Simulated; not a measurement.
CH3AlNO, SMILES `[NH2][Al-][CH]=O` (charge -1, multiplicity 3).

Cartesian coordinates (Å):
```xyz
7

N      1.6096     0.2244     0.3520
Al     0.3155    -0.6944    -0.5977
C     -1.5295    -0.2245    -0.1056
O     -2.6691    -0.5009    -0.5148
H      2.3965    -0.2705     0.7472
H      1.3314     0.9519     1.0000
H     -1.4544     0.5140     0.7572
```
Charge -1, spin multiplicity 3.

**Question.** Give the CASSCF energy and the corrected energy for frozen-core SC-NEVPT2@CASSCF(2e,2o)/aug-cc-pVTZ // PBE0-D3(BJ)/def2-TZVPD.

**Answer.** 
```
Item                        Value
-------------------  ------------
CASSCF energy        -410.8909 Ha
corrected energy     -411.5799 Ha
```
